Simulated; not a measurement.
Polarisabilities and homonuclear dispersion coefficients (atomic units). All-electron calculation, non-relativistic Kohn-Sham, PBE, spin-polarised, spherical densities, point nucleus; open shells are filled with parallel spins first (spin-orbit coupling, left out, can overturn this in heavy ions). Program: a radial shooting solver on a logarithmic mesh with Libxc functionals. Response by self-consistent Sternheimer equations with the Hartree and adiabatic LDA kernel. For heavy and open-shell atoms this level of theory can miss by tens of per cent. "Uncoupled" leaves out the induced potential. Quadrupole and octupole values are given only where no p, d or f shell is open. The Sternheimer factor gamma scales a distant field gradient at the nucleus by 1 - gamma.

\begin{tabular}{lrrrrrrrrr}
species & configuration & alpha1 (bohr^3) & alpha1, uncoupled & alpha2 (bohr^5) & alpha3 (bohr^7) & C6 & C8 & Sternheimer gamma & recommended alpha1 \\ \hline
Ar & [Ar] & 11.99 & 17.89 & 62.04 & 707.1 & 70.02 & 1901 & -32.0 & 11.083 +/- 0.007 \\
Hf+ & [Xe] 4f14 5d1 6s2 & 65.55 & 128.1 & - & - & 687.0 & - & - & - \\
Cd3+ & [Kr] 4d9 & 3.651 & 5.402 & - & - & 16.14 & - & - & - \\
Mn2+ & [Ar] 3d5 & 4.155 & 5.042 & - & - & 12.24 & - & - & - \\
Te3+ & [Kr] 4d10 5s2 5p1 & 11.46 & 20.93 & - & - & 60.74 & - & - & - \\
O3+ & [He] 2s2 2p1 & 1.318 & 2.174 & - & - & 1.225 & - & - & - \\
La+ & [Xe] 5d2 & 42.33 & 50.63 & - & - & 339.8 & - & - & - \\
Si & [Ne] 3s2 3p2 & 41.79 & 61.82 & - & - & 339.7 & - & - & 37.3 +/- 0.7 \\
O & [He] 2s2 2p4 & 6.097 & 7.234 & - & - & 18.34 & - & - & 5.3 +/- 0.2 \\
Sc & [Ar] 3d1 4s2 & 120.9 & 234.1 & - & - & 1503 & - & - & 97 +/- 10 \\
\end{tabular}

Recommended values: Schwerdtfeger and Nagle, table of static dipole polarisabilities (2023 update), measured or computed.

Beside tabulated values, note that relativity, absent from the non-relativistic runs, is large for the heavy elements.

Timing: 10 timed runs behind this needed 0.19 to 1.6 s of wall time each (median 0.55 s), on one thread (processor not recorded).
